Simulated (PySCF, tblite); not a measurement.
Species: C5H9GeS (doublet state).
Geometry (GFN2-xTB, Å), atoms numbered from 1 in this order:
```xyz
16
C5H9GeS angstrom
C      2.4279    0.1061    0.4794
S      1.9624    0.5458   -1.2307
Ge    -0.2559    0.3701   -1.0290
C     -1.1582    1.4889    0.5050
C     -1.5840    0.4143    1.3491
C     -1.4799   -0.8685    1.1506
C     -0.8444   -1.3501   -0.1469
H      1.9103    0.7481    1.1859
H      2.1921   -0.9360    0.6710
H      3.4986    0.2604    0.5544
H     -0.8160    0.5388   -2.4505
H     -1.9810    2.0730    0.0974
H     -0.4438    2.1632    0.9769
H     -1.8231   -1.6208    1.8447
H     -0.0310   -2.0494    0.0534
H     -1.5815   -1.8749   -0.7547
```

Jobs on this species (16 atoms, 87 electrons) with PySCF (density fitting) and tblite. Hardware of each: Arm Neoverse V1, one thread, on a shared host. Times come from a shared host and carry two figures at best.

```tsv
level and settings	work	basis functions	SCF cycles	wall time
GFN2-xTB	L-BFGS relaxation	–	–	–
UKS B3LYP, def2-TZVP with a decontracted core on Ge, pcH-1 on C H S, non-relativistic, mean-field spin-orbit, GIAO	unrestricted SCF, g, hyperfine, density and orbital grids written	333	?	?
GFN2-xTB	Hessian by finite differences	–	–	–
```

**Question.** Fill in the missing figures.

**Answer.** 
- UKS B3LYP, def2-TZVP with a decontracted core on Ge, pcH-1 on C H S, non-relativistic, mean-field spin-orbit, GIAO; unrestricted SCF, g, hyperfine, density and orbital grids written: 4.9 min, 16 SCF cycles
